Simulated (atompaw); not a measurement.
**Building the PAW (atompaw) potential for boron (B) (PBE, scalar-relativistic).**

The input file (atompaw 4.2.0.5):

```
B 5
GGA-PBE scalarrelativistic loggrid 1500 logderivrange -3 5 201
2 2 0 0 0 0
2 1 1
0 0 0
c
v
v
2
2.30 1.70 2.00 1.60
y
0.2
n
y
2.9
n
y
0.05
y
0.5
n
custom polynom2 7 10 vanderbiltortho gaussian
3 0 troulliermartins
1.75
2.30
2.30
1.95
2.30
2.30
PWSCFOUT
UPFDX 0.0125d0 UPFXMIN -7.d0 UPFZMESH 5.d0
END
```

Command:

```bash
atompaw < B.input > B.log
```

The program printed (summary file):

```
Completed calculations for B (AE)

 Exchange-correlation type: GGA, Perdew-Burke-Ernzerhof

 Radial integration grid is logarithmic
 r0 =   1.4561695E-03 h =   7.2808477E-03   n =      1500 rmax =   8.0000000E+01

 Scalar relativistic calculation

 AEatom converged in  22 iterations
   nz     =   5.00
   delta  =       1.504123320293E-17

 All Electron Orbital energies:
  n  l      occupancy      energy
  1  0      2.0000000E+00 -1.3273129E+01
  2  0      2.0000000E+00 -6.9405349E-01
  2  1      1.0000000E+00 -2.6509610E-01

 Total energy
   Total                    :      -49.20639447742537

 ---
 Completed calculations for B (SC)

 Exchange-correlation type: GGA, Perdew-Burke-Ernzerhof

 Radial integration grid is logarithmic
 r0 =   1.4561695E-03 h =   7.2808477E-03   n =      1500 rmax =   8.0000000E+01

 Scalar relativistic calculation

 SCatom converged in   1 iterations
   nz     =   5.00
   delta  =       2.629800947846E-17

 Valence Electron Orbital energies:
  n  l      occupancy      energy
   2  0      2.0000000E+00 -6.9405349E-01
   2  1      1.0000000E+00 -2.6509610E-01

 Total energy
   Total                    :      -49.20639447679446
   Valence                  :      -10.96701809096594

 PAW parameters:
       lmax =            2
         rc =    2.3062914638684973
        irc =         1013
   rc_shape =    1.7107064170074839
    rc_vloc =    2.0081442212732030
    rc_core =    1.6021093706652012
   Vloc: Norm-conserving Troullier-Martins with l= 3;e=   0.0000E+00
   Projector type: improved polynomial pseudization + Vanderbilt ortho.
   Gaussian compensation charge shape with gausstol =   1.0000E-04

 Number of basis functions     6
 No.   n  nodes  l      Energy         Cp coeff         Occ
  1    2    1    0   -0.6940535E+00  0.4868995E+02  0.2000000E+01
  2  999    2    0    0.2000000E+00  0.1492344E+00  0.0000000E+00
  3    2    0    1   -0.2650961E+00 -0.3132302E+01  0.1000000E+01
  4  999    1    1    0.2900000E+01 -0.8522886E+00  0.0000000E+00
  5  999    0    2    0.5000000E-01 -0.8793486E+03  0.0000000E+00
  6  999    1    2    0.5000000E+00 -0.5510712E+03  0.0000000E+00

 Eigenvalues of overlap operator (in the basis of projectors):
    1        6.27711650E-03
    2        1.75467195E+00
    3        3.34283696E+00
    4        6.45722790E+00
    5        4.02255273E+01
    6        1.42489040E+04

 Orbital leakage outside PAW augmentation regions
   orb  is_core?  %out_of_sphere
   1 0    T           0.00
   2 0    F          28.69
   2 1    F          41.33

 Summary of PAW energies
   Total valence energy     :    -10.96702418804512
   Smooth energy            :      6.45388859812110
   One center               :    -17.42091278616622
   Smooth kinetic           :      1.98241041050313
   Vloc energy              :      0.36508982887918
   Smooth exch-corr         :     -1.59571896788825
   One-center xc            :     -6.00263053132213
```

The run took about 0.8 s on one core of a shared server CPU.
